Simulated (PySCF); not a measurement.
C20H20In4 (charge 0, multiplicity 1), CAM-B3LYP-D3(BJ)/def2-SVP // PBE0-D3(BJ)/def2-SVP in PySCF. The run hit its time limit unfinished.

```python
import json, numpy as np
from pyscf import gto, dft
from fastk import lowrank_exchange
atoms = """
In     1.948838     0.182571     1.250577
C      3.014989     1.435885     3.339291
C      3.654166     1.983145     2.195633
C      2.686726     2.718504     1.462368
C      1.451217     2.627427     2.154166
C      1.654189     1.835576     3.314271
H      3.494355     0.841729     4.117484
H      4.709552     1.882184     1.942651
H      2.867675     3.283569     0.547790
H      0.518590     3.112724     1.864922
H      0.903069     1.602356     4.069012
In     0.002394    -1.920753    -1.314988
C      1.638323    -3.534726    -2.645949
C      0.905303    -2.839696    -3.643776
C      1.292528    -1.475796    -3.601771
C      2.262437    -1.326640    -2.576704
C      2.476460    -2.598790    -1.985819
H      1.589059    -4.604770    -2.444117
H      0.195359    -3.283213    -4.341952
H      0.932632    -0.685941    -4.261328
H      2.781220    -0.403792    -2.315490
H      3.185681    -2.823124    -1.188799
In    -0.285136     1.712310    -1.552175
C     -1.636747     2.298525    -3.768675
C     -1.988187     0.960303    -3.456299
C     -2.738191     0.973587    -2.251691
C     -2.852155     2.320403    -1.819896
C     -2.172166     3.139962    -2.758054
H     -1.082604     2.627118    -4.647960
H     -1.751600     0.078842    -4.052511
H     -3.182653     0.105150    -1.764567
H     -3.396291     2.666874    -0.941006
H     -2.100485     4.227151    -2.725824
In    -1.665671     0.026459     1.617766
C     -3.129202    -1.593903     3.126384
C     -2.313030    -2.441398     2.332682
C     -0.967832    -2.269717     2.750168
C     -0.951892    -1.315975     3.800995
C     -2.287123    -0.896918     4.032559
H     -4.214939    -1.515011     3.071858
H     -2.660817    -3.129698     1.562098
H     -0.102808    -2.805318     2.357963
H     -0.071458    -0.987402     4.353345
H     -2.613873    -0.189771     4.795169
"""
def scf(charge, spin, dm0=None):
    mol = gto.M(atom=atoms, basis='def2-svp', ecp={'In': 'def2-svp'}, charge=charge, spin=spin, verbose=4, max_memory=30240)
    mf = dft.KS(mol, xc='cam-b3lyp').density_fit(auxbasis="def2-universal-jkfit")
    mf.disp = 'd3bj'
    mf.grids.level = 3
    mf.conv_tol = 1e-8
    mf.max_cycle = 60
    mf.kernel(dm0)
    if not mf.converged:
        mf = mf.newton().run(mf.mo_coeff, mf.mo_occ).undo_soscf()
    return mf
mf = scf(0, 0)
lowrank_exchange(mf)  # same exchange matrices as the stock routine, built faster for response steps
e, occ = np.ravel(mf.mo_energy), np.ravel(mf.mo_occ)
ev = 27.211386245988
occupied, empty = np.sort(e[occ > 0]) * ev, np.sort(e[occ == 0]) * ev
print("highest occupied levels (eV):", np.round(occupied[-6:], 3))
print("lowest empty levels (eV):", np.round(empty[:6], 3))
res = dict(converged=bool(mf.converged), energy=mf.e_tot, dispersion=float(mf.get_dispersion()) if mf.do_disp() else 0.0, nlc=bool(mf.do_nlc()), nao=mf.mol.nao, cycles=mf.cycles,
           occupied=occupied[-8:].tolist(), empty=empty[:8].tolist(), dipole=mf.dip_moment().tolist(), s2=float(mf.spin_square()[0]),
           mulliken=mf.mulliken_pop(verbose=3)[1].tolist(), meta_lowdin=mf.mulliken_meta(verbose=3)[1].tolist())
mf.grids = dft.gen_grid.Grids(mf.mol).set(level=1).build()  # coarser grid for the response steps
res["stable_to_uks"] = bool(mf.stability(internal=False, external=True, return_status=True)[3])
for singlet, n in ((True, 6), (False, 3)):
    td = mf.TDA(); td.singlet = singlet; td.nstates = n; td.conv_tol = 1e-4; td.kernel(); td.analyze(verbose=3)
    res["singlets" if singlet else "triplets"] = dict(e=(td.e * ev).tolist(), converged=np.ravel(td.converged).tolist(), f=td.oscillator_strength().tolist() if singlet else None)
dm = mf.make_rdm1()
res["vertical"] = []
for charge, spin in [(1, 1), (-1, 1)]:
    ion = scf(charge, spin, np.array([dm / 2, dm / 2]) if dm.ndim == 2 else dm.sum(0))
    res["vertical"].append(dict(charge=charge, spin=spin, energy=ion.e_tot, converged=bool(ion.converged), s2=float(ion.spin_square()[0]), homo=float(np.ravel(ion.mo_energy)[np.ravel(ion.mo_occ) > 0].max() * ev)))
json.dump(res, open("result.json", "w"))
```

The last lines of the output:

```
charge of    6H =      0.10374
charge of    7H =      0.10462
charge of    8H =      0.10267
charge of    9H =      0.09719
charge of   10H =      0.10118
charge of   11In =      0.89787
charge of   12C =     -0.27606
charge of   13C =     -0.28491
charge of   14C =     -0.28605
charge of   15C =     -0.27858
charge of   16C =     -0.28064
charge of   17H =      0.10448
charge of   18H =      0.10369
charge of   19H =      0.10062
charge of   20H =      0.09639
charge of   21H =      0.10232
charge of   22In =      0.89236
charge of   23C =     -0.28491
charge of   24C =     -0.28471
charge of   25C =     -0.27668
charge of   26C =     -0.28016
charge of   27C =     -0.27558
charge of   28H =      0.10360
charge of   29H =      0.10073
charge of   30H =      0.09672
charge of   31H =      0.10235
charge of   32H =      0.10450
charge of   33In =      0.89864
charge of   34C =     -0.27861
charge of   35C =     -0.27937
charge of   36C =     -0.27663
charge of   37C =     -0.28626
charge of   38C =     -0.28510
charge of   39H =      0.10449
charge of   40H =      0.10253
charge of   41H =      0.09718
charge of   42H =      0.10095
charge of   43H =      0.10378
tot grids = 185384
rhf_real2complex: lowest eigs of H = [0.15105916 0.15171797 0.1598687 ]
<class 'pyscf.df.df_jk.DFRKS'> wavefunction is stable in the real -> complex stability analysis
rhf_external: lowest eigs of H = [0.11377098 0.1145429  0.12240596]
<class 'pyscf.df.df_jk.DFRKS'> wavefunction is stable in the RHF/RKS -> UHF/UKS stability analysis

******** <class 'pyscf.tdscf.rks.TDA'> for <class 'pyscf.df.df_jk.DFRKS'> ********
nstates = 6 singlet
deg_eia_thresh = 1.000e-03
wfnsym = None
conv_tol = 0.0001
eigh lindep = 1e-12
eigh level_shift = 0
eigh max_cycle = 100

Excitation energies (eV)
[4.29748371 4.30633327 4.41859066 4.43417626 4.46203474 4.50083847]

** Singlet excitation energies and oscillator strengths **
Excited State   1:      4.29748 eV    288.50 nm  f=0.0663
Excited State   2:      4.30633 eV    287.91 nm  f=0.0701
Excited State   3:      4.41859 eV    280.60 nm  f=0.0399
Excited State   4:      4.43418 eV    279.61 nm  f=0.0249
Excited State   5:      4.46203 eV    277.86 nm  f=0.0224
Excited State   6:      4.50084 eV    275.47 nm  f=0.0011

******** <class 'pyscf.tdscf.rks.TDA'> for <class 'pyscf.df.df_jk.DFRKS'> ********
nstates = 3 triplet
deg_eia_thresh = 1.000e-03
wfnsym = None
conv_tol = 0.0001
eigh lindep = 1e-12
eigh level_shift = 0
eigh max_cycle = 100
```
